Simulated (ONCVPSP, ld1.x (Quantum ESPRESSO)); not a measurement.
Hardness and transferability of assorted potentials

Generated with ld1.x 7.5 (TM, RRKJ, ultrasoft, PAW), atompaw 4.2 or ONCVPSP 4.0.1. The cutoff is in Ry: for ld1.x and atompaw files where the sum of valence levels is converged to 10 mRy in a Bessel basis, for ONCV files where the hardest occupied wave has 1 mHa per electron of residual kinetic energy. The error is the largest all-electron minus pseudo excitation energy over each file’s own test configurations (ionisations up to +4, promotions, holes and added fractions of an electron), all of which were solved. The labels leave out finer settings (local radius, basis sizes, second energies), which also bear on the numbers. Spin-polarised tests are not counted. The rows are a selection from randomly drawn settings: files with unsolved tests, undetermined cutoffs or missed reference levels are left out.

A true bound ghost makes a file unfit for plane-wave use even where its test errors are small: the radial tests pick states by their node count and pass the ghost by.

```tsv
element	potential	cutoff (Ry)	largest error (meV)	bound ghosts
P	TM, PBE, scalar-relativistic, rc 1.50/1.55 (sp), local p, core correction no, reference 3s2 3p3	21	+198	none
P	TM, LDA (PZ), scalar-relativistic, rc 1.25/1.85/1.85 (spd), local d, core correction yes, reference 3s2 3p1	45	+105	none
Rb	ONCV, PBE, fully relativistic, rc 2.40/1.80/1.80 (spd), local d, core correction yes, reference 4s2 4p6 5s0.5, qcut 5.8/5.2/5, projectors 2/2/0	22	-123	none
Mo	ONCV, PBE, scalar-relativistic, rc 2.30/1.60/2.25 (spd), local smoothed, core correction yes, reference 4p6 4d4, qcut 2.4/10.5/5.9, projectors 2/1/2	58	+354	none
Ag	ONCV, LDA (Perdew-Wang 92), scalar-relativistic, rc 1.80/1.05/1.30/1.05 (spdf), local f, core correction no, reference 4s2 4p6 4d10 5s1, qcut 7.1/8.9/7.4/10.4, projectors 2/1/2/0	84	-8.5	none
Sn	ultrasoft, PBE, scalar-relativistic, rc 2.10/2.30/1.60 (spd), local smoothed, core correction yes, reference 4d10 5s2 5p0	55	-199	s
Po	ONCV, PBE, scalar-relativistic, rc 1.35/1.60/1.20 (spd), local smoothed, core correction yes, reference 5s2 5p6 5d10 6s2 6p4, qcut 7.2/8.2/7.3, projectors 2/3/3	60	-27	none
Cm	ONCV, PBE, fully relativistic, rc 2.60/2.80/2.80/1.10 (spdf), local smoothed, core correction yes, reference 5f7 6s2 6p6 6d1 7s1.5, qcut 5/5.2/4/9.1, projectors 2/2/2/3	315	-3.8	s, p3/2, d5/2, f7/2, p1/2, d3/2, f5/2
```

Problem. Fill in the row for Mg: RRKJ, PBE, non-relativistic, rc 2.80/3.45 (sp), local smoothed, core correction no, reference 3s2 3p0.

Solution. cutoff 8 Ry, largest error +113 meV, bound ghosts: none.

Problem. Fill in the row for Pd: ONCV, PBE, scalar-relativistic, rc 1.00/1.60/1.95 (spd), local smoothed, core correction no, reference 4s2 4p6 4d8, qcut 8.2/10.6/7.6, projectors 2/2/1.

Solution. cutoff 71 Ry, largest error +5.5 meV, bound ghosts: none.

Cost: 10 timed runs behind this took 1.8 to 9.8 s of wall time each (median 3.2 s), on one thread (processor not recorded).
